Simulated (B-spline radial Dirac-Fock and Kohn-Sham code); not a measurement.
## Elastic scattering of 216 eV electrons by the Fr atom

The computed values come from a radial atomic solver: relativistic (Dirac) partial waves in the static field of the Dirac-Fock atom with Furness-McCarthy exchange, without polarisation or absorption potentials. Below a few hundred eV the neglected polarisation potential matters, most of all at small angles.

| θ (°) | dσ/dΩ (a₀²/sr) | Sherman function |
| --- | --- | --- |
| 0 | 211 | 0.000 |
| 0.5 | 210 | 0.000 |
| 1 | 206 | 0.000 |
| 2 | 190 | -0.001 |
| 4 | 143 | -0.002 |
| 8 | 62.3 | -0.003 |
| 12 | 31.5 | 0.002 |
| 16 | 20.7 | 0.012 |
| 24 | 11.0 | 0.042 |
| 32 | 4.48 | 0.079 |
| 45 | 0.569 | -0.178 |
| 60 | 1.94 | -0.114 |
| 75 | 0.822 | -0.011 |
| 90 | 0.126 | 0.449 |
| 105 | 0.149 | -0.114 |
| 120 | 0.206 | -0.259 |
| 135 | 0.382 | -0.085 |
| 150 | 0.0339 | -0.172 |
| 165 | 0.370 | 0.009 |
| 180 | 0.995 | 0.000 |

The total elastic cross section is 27.8 a₀², the first transport cross section 5.68 a₀² and the second, weighted with (3/2) sin²θ, 9.59 a₀². The mean deflection is ⟨1 − cos θ⟩ = 0.204, and 4.7 % of the collisions scatter beyond 90°.

On this grid of angles the cross section has minima near 45°, 90°, 150°, from interference among the few low partial waves with large phase shifts.
